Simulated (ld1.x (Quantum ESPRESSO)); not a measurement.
Scattering properties, PAW potential for Nd (Z = 60)

- Element: Nd (Z = 60)
- Generator: ld1.x (Quantum ESPRESSO) 7.5
- Type: PAW
- Functional: PBE
- Relativity: scalar-relativistic
- Frozen core: [Kr] 4d10 4f3
- Valence charge: 11
- Reference configuration: 5s2 5p6 5d1 6s2 6p0
- Partial waves: 5s (bound): rcut 2.30, rcutus 2.50 bohr; 6s (bound): rcut 2.30, rcutus 2.50 bohr; 5p (bound): rcut 2.20, rcutus 2.40 bohr; 6p (bound, empty): rcut 2.20, rcutus 2.40 bohr; 5d (bound): rcut 1.80, rcutus 2.40 bohr; 5d channel at 0.45 Ry: rcut 1.80, rcutus 2.40 bohr
- Local potential: all-electron potential smoothed inside 1.90 bohr (lloc = -1)
- Core correction: Bessel-smoothed model core, default radius (core density twice the valence density)
- Augmentation charge: PSQ, inside the norm-conserving radii

The phase is arctan(r·u′/u) with u = r·R(r), unwrapped; energies in Ry, scanned from -5 to 5 Ry. A pole is an energy at which the radial function vanishes at the test radius. The pseudo phase is shifted by a multiple of π to meet the all-electron one at the reference energy, and phase errors are pseudo minus all-electron; the curves can meet again beyond the range given. Levels narrower than the energy grid can be missing from the lists of poles.

```
channel  radius (bohr)  reference energy (Ry)  poles, all-electron      poles, pseudo  unbroken range about the reference energy with phases within 0.05 rad  phase error 1 Ry above the reference energy (rad)
      s           2.72                  -0.28          -3.06, 3.97  -3.06, 3.86, 4.06                                                              below 3.9                                             +0.002
      p           2.72                  -0.10                -1.46              -1.46                                                        the whole range                                             +0.001
      d           2.72                  -0.21                 0.94               0.94                                                              below 3.4                                             -0.000
```

Phases in the d channel:

| E (Ry) | all-electron | pseudo |
| --- | --- | --- |
| -5.00 | 1.399 | 1.398 |
| -4.48 | 1.387 | 1.387 |
| -3.96 | 1.374 | 1.374 |
| -3.44 | 1.357 | 1.357 |
| -2.92 | 1.334 | 1.334 |
| -2.40 | 1.302 | 1.302 |
| -1.88 | 1.251 | 1.251 |
| -1.36 | 1.157 | 1.157 |
| -0.84 | 0.911 | 0.911 |
| -0.32 | -0.221 | -0.221 |
| 0.20 | -1.279 | -1.279 |
| 0.72 | -1.518 | -1.518 |
| 1.24 | -1.625 | -1.625 |
| 1.76 | -1.702 | -1.702 |
| 2.28 | -1.781 | -1.783 |
| 2.80 | -1.893 | -1.902 |
| 3.32 | -2.117 | -2.156 |
| 3.84 | -2.787 | -3.006 |
| 4.36 | -3.915 | -4.092 |
| 4.88 | -4.336 | -4.422 |

Run time: the run behind this took 1.7 s of wall time on one thread (processor not recorded).
